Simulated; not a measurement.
Values are calculated unless marked as measured or tabulated.
Species: neutral oganesson. Configuration: [Rn] 5f14 6d10 7s2 7p6 (a chosen configuration; the ground configuration is not known). Level of theory: scalar-relativistic Kohn-Sham, TASK exchange with Perdew-Wang LDA correlation, spin-polarised, spherical densities, finite nucleus; meta-GGA in the generalised Kohn-Sham scheme; Fermi nuclear charge, rms radius 6.14 fm (estimated from 0.836 A^(1/3) + 0.57 fm) (a radial shooting solver on a logarithmic mesh with Libxc functionals).

Local quantities along the radius. ELF = 1/(1 + alpha^2) is the electron localisation function; alpha = (tau - tau_W)/tau_unif compares the Pauli kinetic energy density with that of the uniform gas (summed over spins); s = |grad rho|/(2 (3 pi^2)^(1/3) rho^(4/3)) is the reduced gradient; -r V(r) is the screened charge that the Kohn-Sham potential of spin up presents (atomic units). tau is taken from the large components.

r (bohr)	ELF	alpha	s	-r V(r)
0.0005003	1.000	0.009203	1.286	117.8
0.0005825	1.000	0.01040	1.202	117.6
0.0006835	1.000	0.01193	1.123	117.5
0.0008021	1.000	0.01381	1.052	117.4
0.0009338	1.000	0.01603	0.9930	117.2
0.001096	1.000	0.01896	0.9387	117.0
0.001286	0.999	0.02273	0.8927	116.8
0.001497	0.999	0.02737	0.8564	116.6
0.001757	0.999	0.03384	0.8258	116.3
0.002062	0.998	0.04265	0.8030	116.0
0.0024	0.997	0.05420	0.7884	115.6
0.002817	0.995	0.07144	0.7806	115.2
0.003305	0.991	0.09675	0.7802	114.7
0.003848	0.983	0.1326	0.7863	114.2
0.004516	0.965	0.1903	0.7985	113.7
0.005299	0.927	0.2809	0.8135	113.0
0.006169	0.853	0.4143	0.8246	112.4
0.007239	0.719	0.6251	0.8214	111.5
0.008496	0.545	0.9135	0.7856	110.3
0.00989	0.406	1.210	0.7057	109.2
0.01161	0.335	1.407	0.5741	107.9
0.01362	0.353	1.355	0.4303	106.5
0.01586	0.444	1.118	0.3306	105.0
0.01861	0.584	0.8435	0.2894	103.1
0.02184	0.701	0.6524	0.3041	101.0
0.02542	0.755	0.5690	0.3503	98.88
0.02983	0.745	0.5853	0.4143	96.37
0.03501	0.652	0.7309	0.4710	93.59
0.04075	0.494	1.012	0.4801	90.62
0.04782	0.362	1.327	0.3968	87.23
0.05612	0.372	1.298	0.2577	83.65
0.06534	0.507	0.9862	0.1912	80.00
0.07667	0.653	0.7287	0.2248	75.85
0.08998	0.689	0.6718	0.3142	71.46
0.1047	0.592	0.8299	0.3957	67.07
0.1229	0.404	1.215	0.3876	62.16
0.1442	0.355	1.347	0.2421	57.23
0.1679	0.507	0.9871	0.1613	52.55
0.1971	0.670	0.7012	0.2266	47.55
0.2313	0.682	0.6829	0.3650	42.65
0.2692	0.526	0.9495	0.4882	38.09
0.3159	0.313	1.482	0.4409	33.32
0.3708	0.372	1.298	0.2266	29.03
0.4316	0.585	0.8424	0.2041	25.11
0.5065	0.645	0.7419	0.3117	21.17
0.5944	0.559	0.8875	0.4207	17.57
0.692	0.456	1.093	0.4600	14.51
0.812	0.447	1.112	0.4345	11.79
0.9529	0.524	0.9530	0.4353	9.489
1.109	0.559	0.8885	0.4934	7.625
1.302	0.517	0.9668	0.5728	5.967
1.528	0.457	1.089	0.6232	4.600
1.779	0.456	1.092	0.6362	3.598
2.087	0.529	0.9435	0.6608	2.793
2.449	0.621	0.7812	0.7504	2.180
2.851	0.666	0.7086	0.9241	1.783
3.346	0.641	0.7488	1.241	1.518
3.927	0.520	0.9615	1.792	1.106
4.571	0.315	1.475	2.709	0.07158
5.364	0.115	2.778	4.414	-0.6095
6.295	0.026	6.126	7.604	-0.08970
7.329	0.004	15.23	13.79	0.1652
8.6	0.000	48.65	28.59	0.1261

On this mesh the ELF has minima near r = 0.012, 0.048, 0.14, 0.32, 0.81, 1.8 bohr, which separate the shells, and maxima near 0.025 (0.76), 0.090 (0.69), 0.23 (0.68), 0.51 (0.65), 1.1 (0.56), 2.9 (0.67).

Cost: the run behind this needed 0.48 s of wall time on one thread of Arm Neoverse N1. The host was shared, so the time is rough.
